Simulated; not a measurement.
trans-NiH2(NCMe)2 (C₄H₈N₂Ni), relaxed as a singlet with RKS PBE0-D4/def2-SVP, starting from the GFN2-xTB geometry. Force threshold 0.02 eV/Å.

The restricted singlet is unstable towards broken spin symmetry in Hartree–Fock (as tested in another run); at PBE0-D4/def2-SVP this wasn't settled. The relaxation made no stability test and no search for a lower SCF solution. No other spin state of charge 0 was run. Another isomer (singlet) lies 0.35 eV lower at PBE0-D4/def2-TZVP; other spin states weren't run for this one.

Start:

Cartesian coordinates in Å:
```
C -1.291 -0.046 2.516
C -1.944 -0.070 3.792
C 1.291 0.046 -2.516
C 1.945 0.071 -3.791
N -0.765 -0.029 1.492
N 0.765 0.027 -1.493
Ni 0.000 -0.001 0.000
H 0.968 1.076 0.517
H -1.525 -0.875 4.395
H -3.012 -0.243 3.658
H -1.792 0.880 4.306
H -0.968 -1.079 -0.517
H 1.425 0.769 -4.448
H 1.924 -0.923 -4.238
H 2.979 0.395 -3.673
```

(1) Estimate the energy that the relaxation releases and the steps that it takes.

(2) Does the start keep its bonding and symmetry?

(3) Predict the relaxed structure.

## Answers

(1) 0.30 eV, in 5 steps; 16 s on 4 threads of Arm Neoverse V1 on a shared host. No frequencies were taken in this run, so the end may be a saddle point.

(2) By distances, no bond broke or formed. The bond that changes most is N5–Ni7, from 1.68 to 1.79 Å (atoms count from 1). Point group C2 at the start, C2 at the end, both within 0.05 Å.

(3) 
```xyz
15

C    -1.343   -0.048    2.619
C    -2.003   -0.072    3.907
C     1.343    0.048   -2.619
C     2.004    0.074   -3.907
N    -0.815   -0.031    1.590
N     0.815    0.029   -1.591
Ni    0.000   -0.001    0.000
H     0.961    1.068    0.513
H    -1.587   -0.881    4.525
H    -3.082   -0.247    3.783
H    -1.855    0.883    4.435
H    -0.961   -1.071   -0.513
H     1.487    0.775   -4.578
H     1.988   -0.926   -4.367
H     3.049    0.399   -3.798
```
Bond lengths: 2 × C–C 1.45 Å; 2 × C–N 1.16 Å; 2 × N–Ni 1.79 Å; 6 × C–H 1.10 Å; 2 × H–Ni 1.53 Å.
